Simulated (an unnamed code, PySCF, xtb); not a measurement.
Reaction 2 R1 + R2 → 2 P1 + P2, each structure at its B3LYP-D3(BJ)/def2-TZVP stationary point, reached from a drawn start (curvature not checked).
P1, H2O (SMILES O) (charge 0, multiplicity 1, Z-matrix in Å and degrees):
```
O
H 1 0.9627
H 1 0.9627 2 105.24
```
R1, H2S (SMILES S) (charge 0, multiplicity 1):
```xyz
3

S      0.000     0.000     0.619
H      0.000     0.970    -0.309
H      0.000    -0.970    -0.309
```
R2: C3H8O2 (SMILES COCOC), charge 0, multiplicity 1.
P2, C3H8S2 (SMILES CSCSC) (charge 0, multiplicity 1, Z-matrix in Å and degrees):
```
C
H 1 1.0900
H 1 1.0900 2 108.24
S 1 1.8165 2 109.96 3 -115.01
C 4 1.8103 1 99.84 2 -56.49
H 5 1.0887 4 106.98 1 -175.11
H 5 1.0890 6 109.46 4 -119.30
H 5 1.0902 6 109.17 7 -120.46
S 1 1.8165 2 105.70 3 117.78
C 9 1.8103 1 99.84 2 -173.11
H 10 1.0887 9 106.98 1 -175.12
H 10 1.0890 11 109.46 9 -119.30
H 10 1.0902 11 109.17 12 -120.46
```

P less R. No zero-point or thermal terms. One arrangement of each flexible species, with no search for the lowest.

Correlated levels freeze the cores.

Programs: unnamed code (Gaussian basis) for Hartree–Fock, density functionals and correlated methods; PySCF for the D3/D4 terms; xtb for the GFN methods. No computed number here is a measurement.

The comparison value is -23.90 kcal/mol (CCSD(T)/cc-pV(T+d)Z). It is a level with limits of its own, not the exact answer.

Problem. Order these levels by how close they come to the comparison value for the reaction energy, closest first: BHLYP/def2-TZVPP, PBE-D4/def2-TZVPP, PBE/def2-TZVPP, HF/cc-pV(Q+d)Z, GFN1-xTB. Give each level's value less the comparison value.

Solution. BHLYP/def2-TZVPP (3.26 kcal/mol), PBE/def2-TZVPP (-3.49 kcal/mol), PBE-D4/def2-TZVPP (-5.65 kcal/mol), HF/cc-pV(Q+d)Z (8.74 kcal/mol), GFN1-xTB (39.24 kcal/mol)

The unnamed code is a first-principles code.
